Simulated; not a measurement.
Program: an electronic-structure code. Geometries: PBE0-D4/def2-TZVP. ΔE: electronic, gas phase. CBS: MP2 limit from def2 TZ/QZ plus the TZ coupled-cluster correction, frozen cores. Double bonds are as drawn, so ΔE can hold a change between cis and trans. Functionals use def2-TZVPP. HSE06 is defined as in plane-wave codes. For Ga outer-core shells are correlated without core-valence functions, which leaves a few kJ/mol of doubt a bond. Scalar relativity is left out up to krypton. Each species was taken in one conformer, which may not be the lowest.

Consider the ligand exchange at a Ga–C bond: `F/C=[C](/F)[GaH2]` + `O[SiH](S)Cl` → `S[SiH](Cl)[O][GaH2]` + `F/C=C/F`.

```
             level  ΔE (kJ/mol)  difference from CCSD(T)/CBS
       LDA (SPW92)        -74.3                         12.8
            PBE-D4        -78.7                          8.4
         revPBE-D4        -79.1                          8.0
           BLYP-D4        -87.4                         -0.3
            B97M-V        -88.5                         -1.4
           PBE0-D4        -83.3                          3.8
        r2SCANh-D4        -86.2                          0.9
        r2SCAN0-D4        -87.6                         -0.5
           r2SCANh        -85.2                          1.9
             HSE06        -80.5                          6.6
         CAM-B3LYP        -88.4                         -1.3
RPA@PBE/def2-TZVPP        -89.3                         -2.2
      MP2/def2-SVP        -99.1                        -12.0
     HF/def2-QZVPP       -103.6                        -16.5
SCS-MP2/def2-QZVPP        -93.6                         -6.5
     MP2/CBS(def2)        -88.3                         -1.2
       CCSD(T)/CBS        -87.1                            0
```

Largest T1 diagnostic among the species: 0.013.

Leaving LDA and LC-ωPBE aside and taking each functional with its dispersion term where it has one, the values, not all of them listed here, spread over 18.7 kJ/mol, from BHLYP-D4 to PBE-D4. At CCSD(T), def2-SVP lies −11.6 kJ/mol from the extrapolated value and def2-TZVPP −3.4 kJ/mol. From PBE to PBE0 (25 % exact exchange), in def2-TZVPP and without D4, ΔE moves by −4.6 kJ/mol.

CCSD(T)/CBS has its own doubt, a few kJ/mol and more with outer-core shells, so smaller differences from it don't rank the levels.

Wall times of runs on species here (6 to 9 atoms): revPBE-D4/def2-TZVPP single point (4 runs), 0.45 to 2.7 s each; LC-wPBE/def2-TZVPP single point (4 runs), 0.6 to 3.5 s each; BHLYP-D4/def2-TZVPP single point (4 runs), 0.65 to 4.8 s each; r2SCAN0-D4/def2-TZVPP single point (4 runs), 0.9 to 8 s each; MP2/def2-QZVPP single point (4 runs), 4.3 to 27 s each; PBE0-D4/def2-TZVP vibrational analysis (4 runs), 17 s to 2.6 min each. They ran on 2 to 4 threads of various Arm Neoverse and Intel Xeon processors. The hosts were shared, so the times are rough. The program was a development build.
